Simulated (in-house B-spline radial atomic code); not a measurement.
Atomic self-consistent-field run: Fr IV (Fr3+). Method: scalar-relativistic (X2C) TPSS, spin-polarised, spherical fractional occupations, Fermi nucleus of rms radius 5.6951 fm. Calculated with a B-spline radial code for spherical atoms.

Command:
```bash
python run_scf.py task.json out
```
Settings (nuclear radius in fm, mass in u):
```
Z                87
configuration    [Xe] 4f14 5d10 6s2 6p4
hamiltonian      x2c
method           tpss,tpss
spin_polarised   True
nucleus          fermi
rms_radius       5.6951
atomic_mass      223.01973
speed_of_light   137.035999084
```

Output (hartree, bohr):
```
 radial grid: 77 intervals, B-splines of order 8, outer radius 51.8919 bohr

 iter        energy (Eh)    residual
    1      -24262.272960    1.31e-01
    2      -24262.278050    2.56e-03
    3      -24262.278147    6.56e-04
    4      -24262.278148    3.04e-04
    5      -24262.278148    2.69e-05
    6      -24262.278148    1.85e-06
    7      -24262.278148    8.09e-07

 total energy                    -24262.27815
 kinetic                           28923.8963
 electron-nucleus                 -61887.8037
 Hartree                            9138.6945
 exchange-correlation               -437.0652

 orbital      occ     eigenvalue          <r>       <r^2>       <1/r>       r_max
 1s up      1.000     -3711.3400    0.0138928 0.000276266      126.64    0.007906
 1s down    1.000     -3711.3375    0.0138928 0.000276265      126.64    0.007906
 2s up      1.000      -679.5628    0.0612443    0.004514     30.0702      0.0523
 2s down    1.000      -679.5620    0.0612443  0.00451399     30.0702      0.0523
 2p up      3.000      -578.3942    0.0564194   0.0039151     22.9973     0.04346
 2p down    3.000      -578.3925    0.0564194   0.0039151     22.9973     0.04346
 3s up      1.000      -168.5213     0.159782    0.029367     10.6944      0.1484
 3s down    1.000      -168.5200     0.159782   0.0293669     10.6943      0.1484
 3p up      3.000      -139.8165     0.162384   0.0307069     8.84525      0.1492
 3p down    3.000      -139.8150     0.162385   0.0307069     8.84522      0.1492
 3d up      5.000      -111.0447     0.148353   0.0257481     8.07612       0.122
 3d down    5.000      -111.0432     0.148353    0.025748     8.07611       0.122
 4s up      1.000       -41.6139     0.350134    0.138502     4.47735      0.3322
 4s down    1.000       -41.6120     0.350135    0.138501     4.47723      0.3322
 4p up      3.000       -32.1484     0.373672    0.158752     3.81243      0.3512
 4p down    3.000       -32.1464     0.373663    0.158742     3.81244      0.3512
 4d up      5.000       -21.4026     0.391506    0.176688     3.38888      0.3565
 4d down    5.000       -21.4001      0.39148    0.176662     3.38904      0.3565
 5s up      1.000        -9.1581     0.751948    0.632362     1.89935      0.7062
 5s down    1.000        -9.1513     0.752126    0.632615     1.89869      0.7063
 5p up      3.000        -6.3509     0.845642    0.803544     1.60327       0.781
 5p down    3.000        -6.3449     0.845406    0.802804     1.60317      0.7813
 4f up      7.000        -9.9834     0.397528    0.186721     3.01663      0.3146
 4f down    7.000        -9.9803     0.397474    0.186665     3.01694      0.3146
 5d up      5.000        -3.1404      1.03269     1.21724     1.27564      0.9059
 5d down    5.000        -3.1289      1.02838     1.20549     1.27991      0.9055
 6s up      1.000        -2.0285      1.72088     3.29935    0.765913       1.573
 6s down    1.000        -1.9691       1.7104     3.26463    0.773995       1.562
 6p up      3.000        -1.3868      2.06435     4.75684     0.61948       1.867
 6p down    1.000        -1.3208       2.0736     4.81295    0.618627       1.863
```

Run time, properties included: 0.78 s on 1 thread of Intel(R) Xeon(R) 6975P-C, on a shared host.

One-electron X2C: radii and densities carry no picture-change correction, so inner-shell <1/r> comes out high (for 1s by about 2 % at Z = 33, 5 % at 54, 10 % at 75, 30 % at 118) and <r> low.
